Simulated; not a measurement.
Ideal-gas functions of CH$_{4}$GaO, SMILES `C[O][GaH]` radical at 500 K and 1 bar, from a frequency run at PBE0-D4/def2-TZVP.

Molar mass 101.76 g/mol, point group Cs (symmetry number 1), electronic degeneracy 2, moments of inertia 9.818, 131.212, 137.865 u Å². Harmonic wavenumbers (cm⁻¹, unscaled): 71, 194, 230, 537, 585, 1140, 1178, 1198, 1475, 1488, 1498, 1772, 2998, 3061, 3073.

Use S(trans) = R[1.5 ln M + 2.5 ln T − 1.1517]; rotational temperatures θ = 24.2544 K / I; S(rot) = R[ln(√π/σ · √(T³/θAθBθC)) + 1.5]; for each mode x = 1.438777 ν̃/T, S = R[x/(eˣ − 1) − ln(1 − e⁻ˣ)] and H = RT x/(eˣ − 1); 1 cm⁻¹ = 0.0119627 kJ/mol; R = 8.31446 J/(mol·K).

**Question.** By hand: the entropy, in J/(mol·K).

**Answer.** Translation 177.3. Rotation: θ = 2.4704, 0.1848, 0.1759 K, giving 105.2. Vibration, mode by mode: 21.53, 13.27, 11.90, 5.48, 4.90, 1.38, 1.27, 1.21, 0.63, 0.61, 0.60, 0.31, 0.01, 0.01, 0.01, in all 63.1. Electronic 5.8. Sum 351.4 J/(mol·K).

**Question.** By hand: H − E and G − E in kJ/mol, counted from the electronic energy.

**Answer.** Zero-point energy ½ × 20498 × 0.0119627 = 122.6; thermal vibration 15.5; translation, rotation and pV give 4 RT = 16.6. H − E = 154.7 kJ/mol, and G − E = 154.7 − 500 × 351.4/1000 = -21.0 kJ/mol.

Vibration gives 18 % of the entropy, 21.5 J/(mol·K) of it from the mode under 150 cm⁻¹: soft modes count most, and the harmonic formula is weakest for them.

Wall times of runs on this molecule (7 atoms): PBE0-D4/def2-TZVP vibrational analysis, 60 s; PBE0-D4/def2-TZVP relaxation, 71 s. They ran on 4 threads (processor not recorded). The program was a development build.
